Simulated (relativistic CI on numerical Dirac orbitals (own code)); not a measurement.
## Level scheme of Ra10+

Calculated at this level of theory: Dirac-Coulomb-Breit CI, orbitals from a KLI potential per configuration, QED by a radiative potential, unscaled Slater integrals (own radial code, finite nucleus).

Configuration list (outside the closed core [Kr] 4d10 4f14): 5s2 5p6 5d10, 5s2 5p6 5d9 6s, 5s2 5p6 5d9 5f, 5s2 5p6 5d9 6p, 5s2 5p6 5d9 5g, 5s2 5p6 5d9 6d, 5s2 5p5 5d10 5f, 5s2 5p6 5d9 7s, 5s2 5p6 5d9 7p, 5s2 5p6 5d9 6f, 5s2 5p5 5d10 5g, 5s2 5p5 5d10 6s, 5s2 5p6 5d9 7d, 5s2 5p6 5d9 8s, 5s2 5p6 5d9 8p, 5s 5p6 5d10 5f, 5s2 5p6 5d9 7f, 5s2 5p5 5d10 6p, 5s 5p6 5d10 5g, 5s2 5p5 5d10 6d. Double excitations out of closed p, d and f shells are left out; levels of such configurations are missing from the list, as are those of other unlisted configurations, and high levels can miss mixing partners.

```csv
No.,Configuration,Term,J,E (eV),%,Lifetime (s),jj configuration (%)
1,5s2 5p6 5d10,1S,0,0.000,100,,closed (100)
2,5s2 5p6 5d9 6s,3D,3,47.638,100,,5d5/2^5 6s (100)
3,5s2 5p6 5d9 6s,3D,2,48.422,52,4.25e-06,5d5/2^5 6s (98)
4,5s2 5p6 5d9 6s,3D,1,53.442,100,7.10e-04,5d3/2^3 5d5/2^6 6s (100)
5,5s2 5p6 5d9 6s,1D,2,54.098,52,2.60e-06,5d3/2^3 5d5/2^6 6s (98)
6,5s2 5p6 5d9 6p,3P°,2,65.919,61,2.16e-10,5d5/2^5 6p1/2 (98)
7,5s2 5p6 5d9 6p,3F°,3,66.505,48,2.02e-10,5d5/2^5 6p1/2 (99)
8,5s2 5p6 5d9 6p,3F°,2,71.920,81,2.00e-10,5d3/2^3 5d5/2^6 6p1/2 (98)
9,5s2 5p6 5d9 6p,3D°,1,72.748,45,4.15e-11,5d3/2^3 5d5/2^6 6p1/2 (94)
10,5s2 5p6 5d9 6p,3F°,4,75.563,99,5.90e-11,5d5/2^5 6p3/2 (99)
11,5s2 5p6 5d9 6p,1P°,1,76.241,67,1.10e-11,5d5/2^5 6p3/2 (92)
12,5s2 5p6 5d9 6p,1D°,2,76.243,56,6.01e-11,5d5/2^5 6p3/2 (96)
13,5s2 5p6 5d9 6p,3D°,3,77.007,73,5.22e-11,5d5/2^5 6p3/2 (99)
14,5s2 5p6 5d9 6p,3P°,0,79.916,56,1.23e-10,5d3/2^3 5d5/2^6 6p3/2 (56)
15,5s2 5p6 5d9 5f,3P°,0,81.156,56,1.37e-10,5d5/2^5 5f5/2 (56)
16,5s2 5p6 5d9 5f,3P°,1,81.300,80,1.03e-10,5d5/2^5 5f5/2 (67)
17,5s2 5p6 5d9 6p,3F°,3,81.806,49,5.94e-11,5d3/2^3 5d5/2^6 6p3/2 (98)
18,5s2 5p6 5d9 6p,3D°,1,81.984,45,3.67e-11,5d3/2^3 5d5/2^6 6p3/2 (86)
19,5s2 5p6 5d9 6p,3D°,2,82.548,30,9.72e-11,5d3/2^3 5d5/2^6 6p3/2 (54)
20,5s2 5p6 5d9 5f,3P°,2,82.684,38,1.18e-10,5d3/2^3 5d5/2^6 6p3/2 (44)
21,5s2 5p6 5d9 5f,3H°,6,83.128,100,9.00e-03,5d5/2^5 5f7/2 (100)
22,5s2 5p6 5d9 5f,3H°,5,83.316,63,2.15e-04,5d5/2^5 5f5/2 (98)
23,5s2 5p6 5d9 5f,1D°,2,84.310,40,3.89e-09,5d5/2^5 5f5/2 (66)
24,5s2 5p6 5d9 5f,3F°,3,84.408,51,3.10e-09,5d5/2^5 5f5/2 (73)
25,5s2 5p6 5d9 5f,3F°,4,84.755,44,1.05e-08,5d5/2^5 5f5/2 (76)
26,5s2 5p6 5d9 5f,1G°,4,85.080,41,1.24e-08,5d5/2^5 5f7/2 (77)
27,5s2 5p6 5d9 5f,3G°,5,85.648,75,3.27e-03,5d5/2^5 5f7/2 (98)
28,5s2 5p6 5d9 5f,1F°,3,86.223,38,2.32e-08,5d5/2^5 5f7/2 (70)
29,5s2 5p6 5d9 5f,3D°,1,86.798,89,3.60e-11,5d3/2^3 5d5/2^6 5f5/2 (43)
30,5s2 5p6 5d9 5f,1D°,2,88.775,34,8.32e-09,5d3/2^3 5d5/2^6 5f7/2 (76)
31,5s2 5p6 5d9 5f,3H°,4,88.951,69,1.04e-04,5d3/2^3 5d5/2^6 5f5/2 (92)
32,5s2 5p6 5d9 5f,3F°,2,89.971,60,1.04e-08,5d3/2^3 5d5/2^6 5f5/2 (83)
33,5s2 5p6 5d9 5f,1H°,5,90.021,44,4.35e-04,5d3/2^3 5d5/2^6 5f7/2 (97)
34,5s2 5p6 5d9 5f,3G°,3,90.876,46,1.43e-08,5d3/2^3 5d5/2^6 5f7/2 (74)
35,5s2 5p6 5d9 5f,3G°,4,91.392,47,6.30e-08,5d3/2^3 5d5/2^6 5f7/2 (96)
36,5s2 5p6 5d9 5f,1F°,3,91.865,59,3.24e-08,5d3/2^3 5d5/2^6 5f5/2 (74)
37,5s2 5p6 5d9 6d,3S,1,101.081,62,2.30e-11,5d5/2^5 6d3/2 (86)
38,5s2 5p6 5d9 6d,3G,4,102.231,53,2.12e-11,5d5/2^5 6d3/2 (99)
39,5s2 5p6 5d9 6d,3D,2,102.447,48,2.13e-11,5d5/2^5 6d3/2 (95)
40,5s2 5p6 5d9 6d,3F,3,102.930,45,2.09e-11,5d5/2^5 6d3/2 (97)
41,5s2 5p6 5d9 6d,1P,1,103.307,56,3.21e-11,5d5/2^5 6d5/2 (86)
42,5s2 5p6 5d9 6d,3G,5,103.544,100,3.11e-11,5d5/2^5 6d5/2 (100)
43,5s2 5p6 5d9 6d,3D,3,104.245,53,3.13e-11,5d5/2^5 6d5/2 (97)
44,5s2 5p6 5d9 6d,1D,2,104.280,50,3.17e-11,5d5/2^5 6d5/2 (95)
45,5s2 5p6 5d9 6d,3F,4,104.587,82,3.12e-11,5d5/2^5 6d5/2 (99)
46,5s2 5p6 5d9 5f,1P°,1,105.506,90,4.82e-13,5d3/2^3 5d5/2^6 5f5/2 (49)
47,5s2 5p6 5d9 6d,3P,0,105.591,92,2.61e-11,5d5/2^5 6d5/2 (68)
48,5s2 5p6 5d9 6d,1P,1,107.897,44,2.22e-11,5d3/2^3 5d5/2^6 6d3/2 (90)
49,5s2 5p6 5d9 6d,3G,3,108.029,82,2.07e-11,5d3/2^3 5d5/2^6 6d3/2 (98)
50,5s2 5p6 5d9 6d,3F,2,108.977,59,2.13e-11,5d3/2^3 5d5/2^6 6d3/2 (99)
51,5s2 5p6 5d9 6d,3P,1,109.133,50,2.99e-11,5d3/2^3 5d5/2^6 6d5/2 (90)
52,5s2 5p6 5d9 6d,3G,4,109.663,46,3.15e-11,5d3/2^3 5d5/2^6 6d5/2 (100)
53,5s2 5p6 5d9 6d,3D,2,109.956,47,3.13e-11,5d3/2^3 5d5/2^6 6d5/2 (98)
54,5s2 5p6 5d9 6d,3F,3,110.364,52,3.13e-11,5d3/2^3 5d5/2^6 6d5/2 (99)
55,5s2 5p6 5d9 6d,1S,0,113.209,90,1.80e-11,5d3/2^3 5d5/2^6 6d3/2 (67)
56,5s2 5p6 5d9 7s,3D,3,115.843,100,1.78e-11,5d5/2^5 7s (100)
57,5s2 5p6 5d9 7s,1D,2,116.026,57,1.80e-11,5d5/2^5 7s (100)
58,5s2 5p6 5d9 7s,3D,1,121.678,100,1.77e-11,5d3/2^3 5d5/2^6 7s (100)
59,5s2 5p6 5d9 7s,3D,2,121.813,57,1.80e-11,5d3/2^3 5d5/2^6 7s (100)
60,5s2 5p6 5d9 7p,3P°,2,123.815,60,4.25e-11,5d5/2^5 7p1/2 (98)
61,5s2 5p6 5d9 7p,3F°,3,124.043,47,5.39e-11,5d5/2^5 7p1/2 (100)
62,5s2 5p6 5d9 7p,3F°,4,127.991,100,5.48e-11,5d5/2^5 7p3/2 (100)
63,5s2 5p6 5d9 7p,1P°,1,128.087,47,1.01e-11,5d5/2^5 7p3/2 (97)
64,5s2 5p6 5d9 7p,1D°,2,128.141,42,5.30e-11,5d5/2^5 7p3/2 (96)
65,5s2 5p6 5d9 7p,3D°,3,128.548,74,5.39e-11,5d5/2^5 7p3/2 (100)
66,5s2 5p6 5d9 7p,3F°,2,129.816,72,5.35e-11,5d3/2^3 5d5/2^6 7p1/2 (98)
67,5s2 5p6 5d9 7p,1P°,1,130.093,44,1.28e-11,5d3/2^3 5d5/2^6 7p1/2 (97)
68,5s2 5p6 5d9 6f,3P°,0,131.879,100,2.40e-11,5d5/2^5 6f5/2 (100)
69,5s2 5p6 5d9 6f,3P°,1,132.188,78,2.38e-11,5d5/2^5 6f5/2 (88)
70,5s2 5p6 5d9 6f,3D°,2,132.642,46,2.49e-11,5d5/2^5 6f5/2 (52)
```

Energies count from the lowest computed level; ° marks odd parity; lifetimes are radiative, by E1, M1, E2, M2, E3 decay to levels of this space only; some are left blank where a channel outside the calculation adds to the decay or the decay crosses a small, uncertain gap. Filled j subshells are mostly left out of the jj labels.

The mean weight of the leading LS term, summed over parents, in these 70 levels is 63 %, and that of the leading jj configuration (from the same eigenvectors) 88 %, so jj coupling describes them better and the LS labels are nominal.

At this charge transitions that keep the count of f electrons are usually good to a few per cent. Levels and lines within the n = 5 or 6 shells can be off by up to 10 % or somewhat more, and those that change n by about 2 %, since core polarisation is missing. Levels that differ in their count of f electrons can be misplaced by several ten thousand cm⁻¹, since the correlation energy of f electrons is missing or only estimated; rates across such gaps can be off by orders of magnitude.

LS names give the leading component of a level, which can be under half, so a name can repeat, a term be missing and a line seem to break the LS rules.

The calculation behind this took 1.8 s of wall time on one thread of Intel Xeon 6975P-C (Granite Rapids). The host was shared with other jobs, which can slow a run.
